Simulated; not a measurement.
Question: Spin polarisation of the 2p4 shell in F+. Start: [He] 2s2 2p(up 2, down 2); electrons of 2p are moved from spin down to spin up, other shells keep equal spins. Calculated with a radial shooting solver on a logarithmic mesh with Libxc functionals: scalar-relativistic Kohn-Sham, PBE, spin-polarised, spherical densities, finite nucleus; Fermi nuclear charge, rms radius of each element as measured or else 0.836 A^(1/3) + 0.57 fm. Estimate the energy gained and the exchange splitting at a moment of 2 Bohr magnetons.

Answer: At moment 2 the spin-polarisation energy is -1.963 eV and the 2p exchange splitting 3.942 eV, that is 1.971 eV per Bohr magneton; E = -I m^2/4 would give I = 1.963 eV.

Of two timed runs behind this, the shorter took 0.05 s of wall time and the longer 0.06 s, on one thread (processor not recorded).
